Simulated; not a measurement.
Abstraction of F: CHBrClF + CH3 → CHBrCl + CH3F

Species: CHBrClF (bromochlorofluoromethane) `FC(Cl)Br`, singlet; CH3 `[CH3]`, doublet; CHBrCl `Cl[CH]Br`, doublet; CH3F (fluoromethane) `CF`, singlet. A radical takes F: the energy is the difference in strength between two C–F bonds in different surroundings.

Shapes, held fixed at every level: PBE0-D4/def2-TZVP. Programs: an electronic-structure code. The zero-point and thermal change to 298 K, harmonic and unscaled (PBE0-D4/def2-TZVP), is +7.8 kJ/mol.

Estimate ΔH(298 K) of this reaction.

The highest level, CCSD(T)/def2-TZVPP, gives ΔH(298 K) = -9.2 kJ/mol; the levels span -15.5 to -7.5. The column of differences is taken from that level and isn't an error. No measured value is set beside it here. Open shells run unrestricted unless RO is named. Relativity is left out for Br unless named. Correlated rows may include outer-core shells of Br, which these sets cover unevenly. Core time is wall time times threads, on shared x86 and Arm servers, and rough.

```csv
level,kind,ΔH(298 K) (kJ/mol),less CCSD(T)/def2-TZVPP,core time (sum over the molecules)
HF/def2-TZVPP,Hartree–Fock,-7.5,+1.7,–
PBE-D4/def2-TZVPP,GGA,-15.5,-6.3,12 s
PBE0/def2-SVP,global hybrid,-12.1,-2.9,24 s
PBE0-D4/def2-TZVPP,global hybrid,-14.1,-4.9,14 s
wB97M-V/def2-TZVPP,range-separated hybrid,-8.6,+0.6,52 s
wB97X-V/def2-TZVPP,range-separated hybrid,-14.7,-5.5,36 s
CCSD/def2-TZVPP,coupled cluster or CI,-10.4,-1.2,–
CCSD(T)/def2-TZVPP,coupled cluster or CI,-9.2,0.0,4.6 min
```

Cost: 28 timed runs behind this (inputs of 4 to 5 atoms) took 0.35 to 87 s of wall time each (median 2.7 s), on 1 to 2 threads of various AMD EPYC, Arm Neoverse and Intel Xeon processors (where recorded). For example: PBE-D4/def2-TZVPP single point (4 runs), 0.45 to 2.8 s each on 2 threads; PBE0-D4/def2-TZVP vibrational analysis (4 runs), 3.1 to 70 s each on 2 threads. This isn't a like-for-like benchmark. Some hosts were shared with other jobs. The program was a development build.
